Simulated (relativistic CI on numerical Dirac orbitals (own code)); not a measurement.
Radial Dirac CI calculation of Ds³⁺.

Command:

```sh
python run_levels.py task.json out
```

Input:

```
atom Ds  Z=110  charge=3  electrons=107
nucleus A=282  rms_radius_fm=6.0522
hamiltonian dirac-coulomb  breit=off  qed=on  c_scale=1
orbitals kli  potential=per-configuration
slater_scale 1
correlation none
mixing on
grid step=0.0125 r_max=80.9
scf mixing=0.4 start=thomas-fermi max_iterations=150 tolerance=2e-08 node_fill=0.05
configurations
  [Rn] 5f14 6d5 7s2
  [Rn] 5f14 6d6 7s
  [Rn] 5f14 6d7
end
```

Output:

```
SCF 1: [Rn] 5f14 6d5 7s2
 iter      energy (Ha)   residual   last orbital (Ha)
    1    -45024.985200   1.34e+00     -1.18116
    2    -45032.145548   7.31e-01     -1.42549
    3    -45033.857378   2.24e-01     -1.54408
    4    -45034.005219   6.06e-02     -1.57226
    5    -45034.015608   4.39e-02     -1.55443
    6    -45034.022953   1.58e-02     -1.49725
    7    -45034.022953   7.34e-03     -1.47864
    8    -45034.023170   3.49e-03     -1.46961
    9    -45034.023198   1.87e-03     -1.46597
   10    -45034.023171   7.82e-04     -1.46366
   11    -45034.023171   1.47e-04     -1.46225
   12    -45034.023172   8.16e-07     -1.46193
   13    -45034.023172   2.28e-07     -1.46193
   14    -45034.023172   2.37e-08     -1.46193
   15    -45034.023172   5.25e-09     -1.46193
SCF 2: [Rn] 5f14 6d6 7s
 iter      energy (Ha)   residual   last orbital (Ha)
    1    -45025.017111   1.35e+00     -1.18116
    2    -45032.255962   7.34e-01     -1.41428
    3    -45033.938864   2.34e-01     -1.50554
    4    -45034.099258   6.21e-02     -1.52536
    5    -45034.111456   3.66e-02     -1.51186
    6    -45034.119643   1.20e-02     -1.47053
    7    -45034.119607   6.59e-03     -1.45899
    8    -45034.119870   2.89e-03     -1.45046
    9    -45034.119900   1.38e-03     -1.44701
   10    -45034.119878   7.52e-04     -1.44570
   11    -45034.119878   4.02e-05     -1.44394
   12    -45034.119879   1.17e-06     -1.44403
   13    -45034.119879   5.14e-08     -1.44403
   14    -45034.119879   3.07e-08     -1.44403
   15    -45034.119879   1.84e-09     -1.44403
SCF 3: [Rn] 5f14 6d7
 iter      energy (Ha)   residual   last orbital (Ha)
    1    -45025.017666   1.35e+00     -0.92272
    2    -45032.316799   7.37e-01     -1.29309
    3    -45033.960651   2.51e-01     -1.43771
    4    -45034.151384   4.02e-02     -1.48009
    5    -45034.166061   7.29e-03     -1.46902
    6    -45034.166646   1.39e-03     -1.46458
    7    -45034.167120   5.61e-04     -1.46569
    8    -45034.167061   4.31e-05     -1.46530
    9    -45034.167072   1.90e-05     -1.46521
   10    -45034.167075   1.96e-07     -1.46523
   11    -45034.167075   3.96e-08     -1.46523
   12    -45034.167075   9.55e-10     -1.46523
orbital energies (Ha): 5f5/2 -3.6084  5f7/2 -3.4140  6s -5.7686  6p1/2 -4.4636  6p3/2 -3.0915  6d3/2 -1.6024  6d5/2 -1.4862  7s -1.4619
configuration averages (Ha): Dirac-Coulomb, Breit, QED
  6d5 7s2                     -45034.023172    0.000000   53.211977
  6d6 7s                      -45034.119879    0.000000   53.209048
  6d7                         -45034.167075    0.000000   53.206244
levels: no., configuration, term, J, E (cm-1), weight
   1 6d6 7s                 6D   9/2              0.0  0.60
   2 6d6 7s                 4P   5/2           3545.5  0.34
   3 6d7                    2P   3/2           8067.0  0.17
   4 6d7                    4F   9/2           9127.3  0.59
   5 6d6 7s                 6D   7/2          10812.6  0.67
   6 6d6 7s                 6D   5/2          13709.5  0.26
   7 6d6 7s                 6D   1/2          16353.3  0.53
   8 6d6 7s                 6D   3/2          16507.4  0.28
   9 6d6 7s                 6D   7/2          21241.9  0.20
  10 6d7                    4F   7/2          22553.4  0.56
  11 6d6 7s                 6D   3/2          22948.4  0.31
  12 6d6 7s                 6D   5/2          24039.3  0.25
  13 6d6 7s                 4G   9/2          24673.1  0.21
  14 6d7                    4P   1/2          26130.7  0.35
lowest total energy -44981.172250 Ha
end: converged
```

Against the reference input this run has: Breit term off, start potential thomas-fermi. The reference run ends at -44907.041884 Ha with Breit and QED terms.

With so few configurations and no correlation the model can put configurations in the wrong order.
